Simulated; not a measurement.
Input:

Input:
```yaml
crystal:
  periodic: [false, false, false]
  atoms:
    - {symbol: Cu, position_ang: [0.00000000, 0.00000000, 0.00000000]}
    - {symbol: F, position_ang: [-0.00000000, -0.00000000, -1.71081561]}
    - {symbol: F, position_ang: [0.00000000, 0.00000000, 1.71081561]}
basis:
  gaussian:
    orbitals: def2-TZVPD
hamiltonian:
  xc: {name: r2SCAN}
total_charge: 1
magnetization: {spin_polarized: true, initial_magnetization: 2}
output: {forces: true}
```

Problem. Predict the final energy.

Solution. -1839.76948 Eh (r2SCAN/def2-TZVPD). The basis has 128 functions.

The spin state was set by rule; other spins were not relaxed.
